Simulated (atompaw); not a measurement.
**Es (Z = 99) PAW (atompaw): all-electron and pseudo phase curves**

```json
{
  "Element": "einsteinium (Es)",
  "Generator": "atompaw 4.2.0.5",
  "Type": "PAW",
  "Functional": "PBE",
  "Relativity": "scalar-relativistic",
  "Frozen core": "[Xe] 4f14 5d10",
  "Valence charge": "21",
  "Reference configuration": "5f11 6s2 6p6 6d0 7s1.75 7p0.25",
  "Partial waves": "6s (bound): rc 2.30 bohr; 7s (bound): rc 2.90 bohr; 6p (bound): rc 2.30 bohr; 7p (bound): rc 2.35 bohr; 6d (bound, empty): rc 2.90 bohr; 6d channel at 4.3 Ry: rc 2.90 bohr; 5f (bound): rc 1.10 bohr; 5f channel at 2.35 Ry: rc 1.10 bohr",
  "Local potential": "bessel scheme, radius 2.05 bohr",
  "Core correction": "smooth core density matched at 2.30 bohr",
  "Augmentation charge": "gaussian compensation charge, radius 2.50 bohr; PAW radius 2.90 bohr; waves and projectors: custom rrkj vanderbiltortho"
}
```

The phase is arctan(r·u′/u) with u = r·R(r), unwrapped; energies in Ry, scanned from -6 to 5 Ry. A pole is an energy at which the radial function vanishes at the test radius. The pseudo phase is shifted by a multiple of π to meet the all-electron one at the reference energy, and phase errors are pseudo minus all-electron; the curves can meet again beyond the range given. Levels narrower than the energy grid can be missing from the lists of poles.

Question: For each channel, where are the poles, and over which energies does the pseudopotential scatter like the atom?

Answer:

| channel | radius (bohr) | reference energy (Ry) | poles, all-electron | poles, pseudo | unbroken range about the reference energy with phases within 0.05 rad | phase error 1 Ry above the reference energy (rad) |
| --- | --- | --- | --- | --- | --- | --- |
| s | 2.92 | -0.32 | -4.28, 2.20 | -4.28, 2.05 | below 3.2 | -0.006 |
| p | 2.92 | -0.08 | -1.66, 4.19 | -1.66, 3.61 | below 3.7 | -0.011 |
| d | 2.92 | -0.07 | 0.98 | 0.95 | below 3.2 | -0.008 |
| f | 2.92 | -0.37 | -0.31, 4.06 | -0.31, 4.07 | the whole range | +0.000 |

Phases in the f channel:

```tsv
E (Ry)	all-electron	pseudo
-6.00	1.438	1.438
-5.52	1.433	1.433
-5.04	1.427	1.427
-4.56	1.421	1.421
-4.08	1.413	1.413
-3.60	1.405	1.405
-3.12	1.394	1.394
-2.64	1.382	1.382
-2.16	1.366	1.366
-1.68	1.345	1.345
-1.20	1.312	1.312
-0.72	1.236	1.236
-0.24	-1.704	-1.704
0.24	-1.880	-1.880
0.72	-2.003	-2.003
1.20	-2.245	-2.245
1.68	-2.969	-2.969
2.16	-4.030	-4.030
2.64	-4.419	-4.419
3.12	-4.572	-4.572
3.60	-4.656	-4.656
4.08	-4.714	-4.713
4.56	-4.762	-4.761
```

Time and hardware: the atompaw run behind this took 1.8 min of wall time on one thread (processor not recorded).
